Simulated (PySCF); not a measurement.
## Telling isomers of C8H14OSi apart by NMR

Method: σ from GIAO-PBE0/pcSseg-1, geometry from GFN2-xTB, in PySCF (a single conformation, no solvent model, non-relativistic, one averaged value for each set of equivalent atoms).

Scale: TMS for 1H (σ = 31.72 ppm) and 13C (σ = 186.93 ppm) (reference shieldings calculated alike). Where no couplings were computed, multiplicities follow the n + 1 count of equivalent neighbours, and m marks all less simple cases (inequivalent or close neighbours, rings, F or P nearby). Shifts are as computed. Against solution values, carbons near 30 ppm lie about +3 ppm off and those near 130 ppm about +5 ppm. Of 1211 compounds with measured shifts, 218 miss one by over three times the rms of a fit or turn the order of signals round; such compounds aren't used in these exercises.

(1) Tabulate the signals of `CO/C=C\[C@H](C)C1=C[SiH2]C1`, `C#C[Si@]1(C)C[C@@H](COC)C1` and their relative energies.

(2) What is the quickest way to tell CO/C=C\[C@H](C)C1=C[SiH2]C1 from C#C[Si@]1(C)C[C@@H](COC)C1?

Results:

(1) 
```tsv
SMILES	carbon types	δC	δH	E rel. (kcal/mol)
CO/C=C\[C@H](C)C1=C[SiH2]C1	1×C 4×CH 1×CH2 2×CH3	179.9, 154.1, 127.6, 116.7, 60.0, 40.0, 20.2, 19.2	6.23 (d, 1H), 5.64 (m, 1H), 4.80 (m, 1H), 4.74 (m, 1H), 4.24 (m, 1H), 3.81 (s, 3H), 3.53 (m, 1H), 2.15 (m, 1H), 1.68 (m, 1H), 1.20 (d, 3H)	1.3
C#C[Si@]1(C)C[C@@H](COC)C1	1×C 2×CH 3×CH2 2×CH3	102.8, 93.8, 84.0, 61.1, 33.8, 22.2, -1.2	3.56 (s, 3H), 3.42 (d, 2H), 2.53 (m, 1H), 2.01 (s, 1H), 1.85 (m, 2H), 1.29 (m, 2H), 0.43 (s, 3H)	0.0
```

Energies are electronic energies at PBE0/pcSseg-1 on these geometries, without zero-point or thermal terms, each for the one conformer computed, which needn't be the lowest.

(2) Count the carbon signals: 8 against 7. The first has a fully substituted alkene carbon (C) at 179.9 ppm, the second an alkyne carbon (C) at 93.8 ppm. Their most deshielded carbons lie at 179.9 and 102.8 ppm. In the proton spectra the most deshielded non-exchanging signals are 6.23 (d, 1H) and 3.56 (s, 3H).

Run times: of two timed runs behind this (PBE0/pcSseg-1 NMR shielding; inputs of 24 atoms), the shorter took 1.8 min of wall time and the longer 2.3 min, on one thread of Arm Neoverse N1 or Intel Xeon at 2.7 GHz. The hosts were shared, so the times are rough.
